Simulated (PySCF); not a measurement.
PySCF 2.14 output of an unrestricted LDA calculation on a single atom or ion in cc-pVDZ-X2C (9s8p6d4f1g, 100 functions), with scalar relativity by spin-free X2C-1e:

```
SCF conv_tol = 1e-09
number electrons alpha = 50  beta = 49
    P. A. M. Dirac.,  Math. Proc. Cambridge Philos. Soc. 26, 376 (1930)
    F. Bloch.,  Z. Phys. 57, 545 (1929)
    S. H. Vosko, L. Wilk, and M. Nusair.,  Can. J. Phys. 58, 1200 (1980)
cycle= 1 E= -35625.761407542  delta_E= -0.0171  |g|= 0.331  |ddm|= 0.266
cycle= 2 E= -35625.7189767707  delta_E= 0.0424  |g|= 0.66  |ddm|= 0.399
cycle= 3 E= -35625.7759993021  delta_E= -0.057  |g|= 0.00687  |ddm|= 0.27
cycle= 4 E= -35625.7760103746  delta_E= -1.11e-05  |g|= 0.00291  |ddm|= 0.00532
cycle= 5 E= -35625.7760116873  delta_E= -1.31e-06  |g|= 3.29e-05  |ddm|= 0.0013
cycle= 6 E= -35625.7760116875  delta_E= -2.11e-10  |g|= 1.27e-05  |ddm|= 2.41e-05
converged SCF energy = -35625.7760116875  <S^2> = 0.75028946  2S+1 = 2.0002894
```

The run itself started from symmetry-adapted Hartree-Fock orbitals and held the occupation by maximum overlap, on a logarithmic radial grid, so the iterations belong to that start.

Task: Which element, charge and spin multiplicity is this?

Result: Md²⁺ (mendelevium, charge +2), multiplicity 2; the state was [Rn] 5f13, 2F determinant.

Spin-orbit coupling, absent here, splits the open shell strongly.
